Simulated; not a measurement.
def2 core potentials replace the inner electrons of Sn.

Species: [(n-C4H9Sn)12O14(OH)6]2+ (charge 2, multiplicity 1).

Q: Give a relaxed geometry from PBE-D3(BJ)/def2-SVP.

A: This is not unique; one that fits is the end point of this relaxation, one of several conformers.
The Sn–Sn entries below, in lengths and angles, are non-bonded contacts across oxo bridges, not Sn–Sn bonds.
Bond lengths (Å): Sn1–Sn2 3.291, Sn1–Sn6 3.291, Sn1–O7 2.148, Sn1–O12 2.147, Sn1–O20 2.090, Sn1–O25 2.089, Sn1–C33 2.158, Sn2–Sn3 3.291, Sn2–O7 2.091, Sn2–O8 2.089, Sn2–O20 2.141, Sn2–O21 2.147, Sn2–C46 2.157, Sn3–Sn4 3.293, Sn3–O8 2.146, Sn3–O9 2.132, Sn3–O21 2.082, Sn3–O22 2.096, Sn3–C59 2.158, Sn4–Sn5 3.294, Sn4–O9 2.085, Sn4–O10 2.082, Sn4–O22 2.148, Sn4–O23 2.142, Sn4–C72 2.155, Sn5–Sn6 3.295, Sn5–O10 2.139, Sn5–O11 2.150, Sn5–O23 2.095, Sn5–O24 2.079, Sn5–C85 2.155, Sn6–O11 2.092, Sn6–O12 2.092, Sn6–O24 2.141, Sn6–O25 2.142, Sn6–C98 2.158, O7–Sn13 2.166, O8–Sn14 2.168, O9–Sn14 2.144, O10–Sn15 2.148, O11–Sn15 2.159, O12–Sn13 2.163, Sn13–O16 2.122, Sn13–O17 2.194, Sn13–O19 2.192, Sn13–C111 2.167, Sn14–O16 2.131, Sn14–O17 2.185, Sn14–O18 2.197, Sn14–C124 2.167, Sn15–O16 2.132, Sn15–O18 2.203, Sn15–O19 2.189, Sn15–C137 2.168, O17–H150 0.976, O18–H151 0.977, O19–H152 0.976, O20–Sn26 2.166, O21–Sn26 2.159, O22–Sn27 2.152 (the first ones only). Bond angles (°): Sn2–Sn1–Sn6 118.3, Sn2–Sn1–O7 38.5, Sn2–Sn1–O12 107.1, Sn2–Sn1–O20 39.5, Sn2–Sn1–O25 120.8, Sn2–Sn1–C33 120.1, Sn6–Sn1–O7 107.1, Sn6–Sn1–O12 38.5, Sn6–Sn1–O20 120.7, Sn6–Sn1–O25 39.5, Sn6–Sn1–C33 120.2, O7–Sn1–O12 77.7, O7–Sn1–O20 77.8, O7–Sn1–O25 136.6, O7–Sn1–C33 110.2, O12–Sn1–O20 136.6, O12–Sn1–O25 77.8, O12–Sn1–C33 110.1, O20–Sn1–O25 96.7, O20–Sn1–C33 111.8, O25–Sn1–C33 111.8, Sn1–Sn2–Sn3 118.7, Sn1–Sn2–O7 39.7, Sn1–Sn2–O8 121.4, Sn1–Sn2–O20 38.4, Sn1–Sn2–O21 107.2, Sn1–Sn2–C46 123.6, Sn3–Sn2–O7 121.2, Sn3–Sn2–O8 39.7, Sn3–Sn2–O20 107.1, Sn3–Sn2–O21 38.2, Sn3–Sn2–C46 115.9, O7–Sn2–O8 97.1, O7–Sn2–O20 77.9, O7–Sn2–O21 136.9, O7–Sn2–C46 115.6, O8–Sn2–O20 137.0, O8–Sn2–O21 77.7, O8–Sn2–C46 109.1, O20–Sn2–O21 77.8, O20–Sn2–C46 111.4, O21–Sn2–C46 106.4, Sn2–Sn3–Sn4 118.7, Sn2–Sn3–O8 38.4, Sn2–Sn3–O9 106.5, Sn2–Sn3–O21 39.6, Sn2–Sn3–O22 121.2, Sn2–Sn3–C59 126.4, Sn4–Sn3–O8 107.5, Sn4–Sn3–O9 38.1, Sn4–Sn3–O21 121.1, Sn4–Sn3–O22 39.7, Sn4–Sn3–C59 113.7, O8–Sn3–O9 77.6, O8–Sn3–O21 77.8, O8–Sn3–O22 137.2, O8–Sn3–C59 114.7, O9–Sn3–O21 135.8, O9–Sn3–O22 77.7, O9–Sn3–C59 107.4 (the first ones only).
